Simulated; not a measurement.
All-electron atom: the phosphorus ion P4+ in [Ne] 4s1 (not the ground configuration). Method: scalar-relativistic Kohn-Sham, MS2 meta-GGA, spin-polarised, spherical densities, finite nucleus; open shells are filled with parallel spins first; meta-GGA in the generalised Kohn-Sham scheme; Fermi nuclear charge, rms radius 3.1889 fm; computed with a radial shooting solver on a logarithmic mesh with Libxc functionals.

Normalised radial functions P(r) = r R(r), r in bohr:

r,1s down,2s up,2s down
0.007132,0.7346,0.2003,0.2001
0.008106,0.8221,0.2240,0.2239
0.009213,0.9183,0.2501,0.2499
0.01047,1.0235,0.2786,0.2784
0.0119,1.1377,0.3094,0.3092
0.01353,1.2610,0.3425,0.3423
0.01537,1.3931,0.3778,0.3775
0.01747,1.5332,0.4150,0.4147
0.01986,1.6803,0.4536,0.4533
0.02257,1.8326,0.4931,0.4928
0.02545,1.9781,0.5300,0.5297
0.02892,2.1331,0.5683,0.5679
0.03287,2.2843,0.6039,0.6035
0.03736,2.4269,0.6350,0.6346
0.04246,2.5553,0.6594,0.6589
0.04826,2.6633,0.6743,0.6738
0.05485,2.7440,0.6767,0.6763
0.06234,2.7906,0.6633,0.6629
0.07085,2.7964,0.6306,0.6301
0.08053,2.7558,0.5750,0.5746
0.09153,2.6650,0.4935,0.4932
0.1032,2.5330,0.3915,0.3913
0.1173,2.3441,0.2538,0.2536
0.1333,2.1109,0.0861,0.0860
0.1515,1.8437,-0.1082,-0.1081
0.1722,1.5559,-0.3236,-0.3233
0.1957,1.2631,-0.5518,-0.5514
0.2224,0.9814,-0.7817,-0.7811
0.2528,0.7256,-0.9997,-0.9990
0.2873,0.5070,-1.1905,-1.1898
0.3266,0.3339,-1.3380,-1.3372
0.3682,0.2125,-1.4254,-1.4247
0.4185,0.1217,-1.4565,-1.4560
0.4756,0.0638,-1.4206,-1.4204
0.5406,0.0303,-1.3216,-1.3217
0.6144,0.0129,-1.1703,-1.1707
0.6983,0.0048,-0.9830,-0.9838
0.7936,0.0016,-0.7797,-0.7808
0.902,0.0004,-0.5814,-0.5821
1.025,0.0001,-0.4052,-0.4053
1.165,0.0000,-0.2619,-0.2617
1.324,0.0000,-0.1555,-0.1552
1.493,0.0000,-0.0875,-0.0872
1.697,0.0000,-0.0427,-0.0424
1.929,0.0000,-0.0184,-0.0183
2.192,0.0000,-0.0069,-0.0069
2.491,0.0000,-0.0023,-0.0022
2.832,0.0000,-0.0006,-0.0006
3.218,0.0000,-0.0001,-0.0001
3.658,0.0000,0.0000,0.0000
4.157,0.0000,0.0000,0.0000
4.725,0.0000,0.0000,0.0000
5.327,0.0000,0.0000,0.0000
6.055,0.0000,0.0000,0.0000
6.882,0.0000,0.0000,0.0000
7.822,0.0000,0.0000,0.0000
8.89,0.0000,0.0000,0.0000
10.1,0.0000,0.0000,0.0000

1s down: eigenvalue -2160.5 eV, 0 radial nodes, <r> = 0.103 bohr, 90 % of the charge inside 0.185 bohr. 2s up: eigenvalue -243.14 eV, 1 radial node at r = 0.141 bohr, <r> = 0.513 bohr, 90 % of the charge inside 0.803 bohr. 2s down: eigenvalue -243.09 eV, 1 radial node at r = 0.141 bohr, <r> = 0.513 bohr, 90 % of the charge inside 0.803 bohr.

Run time: the calculation behind this took 0.08 s on one thread (processor not recorded).
